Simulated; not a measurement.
Gas-phase electronic energies from the program, PBE0-D4/def2-TZVP geometries. CCSD(T)/CBS is the MP2 limit (def2-TZVPP, def2-QZVPP) plus CCSD(T) − MP2 in def2-TZVPP, frozen cores. DFT in def2-TZVPP. Each species was taken in one conformer, which may not be the lowest.

Consider the substitution at a C–C bond: `CCBNC` + `NCN` → `CNCN` + `CBNC`.

`CCBNC`:

Z-matrix (Å, degrees):
```
C
C 1 1.523
H 1 1.095 2 111.5
H 1 1.095 2 111.5 3 120.1
H 1 1.093 2 112.2 3 -120.0
B 2 1.573 1 117.0 3 -59.9
H 2 1.098 1 110.0 3 176.9
H 2 1.099 1 110.0 3 63.2
N 6 1.389 2 122.0 1 0.4
H 6 1.204 2 120.8 1 -179.7
C 9 1.443 6 127.1 2 179.9
H 9 1.009 6 119.0 2 -0.0
H 11 1.090 9 109.0 6 0.3
H 11 1.095 9 111.7 6 119.8
H 11 1.095 9 111.7 6 -119.2
```

`NCN`:

Cartesian coordinates in Å:
```
N -1.322 0.084 -0.210
C 0.076 0.420 -0.289
N 0.958 -0.616 0.237
H -1.464 -0.854 -0.567
H -1.640 0.088 0.751
H 0.202 1.396 0.200
H 0.340 0.557 -1.342
H 1.920 -0.442 -0.030
H 0.928 -0.634 1.250
```

`CNCN`:

Z-matrix (Å, degrees):
```
C
N 1 1.446
H 1 1.093 2 110.0
H 1 1.091 2 109.9 3 117.6
H 1 1.104 2 113.8 3 -120.8
C 2 1.453 1 114.0 3 66.7
H 2 1.012 1 110.1 3 -169.9
N 6 1.440 2 114.7 1 -75.2
H 6 1.094 2 107.1 1 164.3
H 6 1.103 2 112.1 1 47.0
H 8 1.013 6 109.8 2 -48.2
H 8 1.011 6 111.4 2 71.0
```

`CBNC`:

Cartesian coordinates in Å:
```
C -1.795 -0.875 0.051
B -0.241 -0.660 0.015
N 0.323 0.610 -0.017
C 1.729 0.936 -0.051
H -2.377 0.051 0.046
H -2.082 -1.447 0.941
H -2.118 -1.480 -0.803
H 0.519 -1.593 0.014
H -0.285 1.415 -0.016
H 2.307 0.013 -0.049
H 1.991 1.502 -0.951
H 2.028 1.529 0.819
```

```
       level  ΔE (kcal/mol)
     PBE0-D4            4.3
     ωB97X-V            4.1
      r2SCAN            4.1
HF/CBS(def2)            3.8
```

Q: What does CCSD(T)/CBS give? (Best estimate.)

A: the program gave: +4.9 kcal/mol. The listed levels differ from it by -0.6, -0.8, -0.8, -1.1 kcal/mol.

Largest T1 diagnostic among the species: 0.011.

In def2-TZVPP, CCSD(T) changes the Hartree–Fock value by +0.7 kcal/mol (the triples alone add −0.0 kcal/mol) and MP2 changes it by +1.0 kcal/mol.

CCSD(T)/CBS has its own doubt, a few kJ/mol and more with outer-core shells, so smaller differences from it don't rank the levels.

Wall-clock times of runs on species here (9 to 15 atoms): PBE0-D4/def2-TZVPP single point (4 runs), 1.9 to 3.7 s each on 2 to 4 threads; wB97X-V/def2-TZVPP single point (4 runs), 6 to 11 s each on 2 to 4 threads; PBE0-D4/def2-TZVP relaxation (4 runs), 14 to 25 s each on 2 to 4 threads; MP2/def2-QZVPP single point (4 runs), 14 to 34 s each on 2 to 4 threads; PBE0-D4/def2-TZVP vibrational analysis (3 runs), 65 s to 3.1 min each on 2 threads; CCSD(T)/def2-TZVPP single point (4 runs), 33 s to 14 min each on 2 to 4 threads. The processor was Arm Neoverse V1 (where recorded). Some hosts were shared, and the program was a development build.
